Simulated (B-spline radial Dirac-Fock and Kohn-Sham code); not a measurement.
## Bk 4d3/2: cross section and angular parameters

System: the Bk atom in the configuration [Rn] 5f9 7s2; threshold 955.0 eV (tabulated edge). Model: Dirac-Hartree-Slater photoionisation with a Latter tail; cross sections with all multipoles, angular parameters from the dipole term and its interference with E2. Program: a B-spline atomic structure program.

Input of the calculation (task.json; shells as n, l, electrons):

```json
{"items": [{
  "Z": 97,
  "q": 0,
  "cfg": [[1, 0, 2], [2, 0, 2], [2, 1, 6], [3, 0, 2], [3, 1, 6], [3, 2, 10], [4, 0, 2], [4, 1, 6], [4, 2, 10], [4, 3, 14], [5, 0, 2], [5, 1, 6], [5, 2, 10], [5, 3, 9], [6, 0, 2], [6, 1, 6], [7, 0, 2]],
  "A": 247,
  "rrms": 5.8153,
  "do": "xps",
  "hv": [60, 106.0, 141.0, 289.0, 400, 420.0, 455.0, 582.0, 600, 625.0, 756.0, 800, 888.0, 894.0, 1070.0, 1220.0, 1230.0, 1960.0, 2984.4, 3020.0, 3690.0, 3980.0, 4000, 4460.0, 5200.0, 6000, 11200.0, 12000, 12100.0, 13400.0],
  "edges": {"K": 131556.0, "L1": 25256.0, "L2": 24371.0, "L3": 19435.0, "M1": 6545.0, "M2": 6138.0, "M3": 4976.0, "M4": 4353.0, "M5": 4127.0, "N1": 1748.0, "N2": 1558.0, "N3": 1249.0, "N4": 955.0, "N5": 898.0, "N6": 511.0, "N7": 495.0, "O1": 399.0, "O2": 326.0, "O3": 237.0, "O4": 130.0, "O5": 117.0}
}]}
```

Command: `python xray2_run.py task.json out`

For linearly polarised light dσ/dΩ = σ/(4π) [1 + β P₂(cos θ) + (δ + γ cos²θ) sin θ cos φ], with θ from the polarisation vector and φ the angle between the beam and the projection of the electron momentum on the plane normal to the polarisation.

| hν (eV) | σ (kb) | β | γ | δ |
| --- | --- | --- | --- | --- |
| 1070 | 204 | -0.326 | 0.017 | 0.007 |
| 1220 | ? | ? | ? | ? |
| 1230 | 192 | -0.138 | -0.054 | 0.222 |
| 1960 | 118 | 0.747 | 0.133 | 0.029 |
| 2984.4 | 57.6 | 1.142 | -0.061 | 0.013 |
| 3020 | 56.3 | 1.149 | -0.064 | 0.014 |
| 3690 | 37.6 | 1.260 | -0.058 | 0.026 |
| 3980 | 31.9 | 1.293 | -0.036 | 0.032 |
| 4000 | 31.6 | 1.295 | -0.034 | 0.032 |
| 4460 | 24.7 | 1.334 | 0.018 | 0.041 |
| 5200 | 17.3 | 1.376 | 0.128 | 0.054 |
| 6000 | 12.2 | 1.402 | 0.264 | 0.066 |
| 11200 | 2.25 | 1.407 | 1.170 | 0.126 |
| 12000 | 1.84 | 1.398 | 1.292 | 0.134 |
| 12100 | 1.80 | 1.397 | 1.307 | 0.135 |
| 13400 | 1.33 | 1.381 | 1.493 | 0.147 |

**Question.** Give the values at 1220 eV.

**Answer.** σ = 193 kb, β = -0.157, γ = -0.066, δ = 0.223.
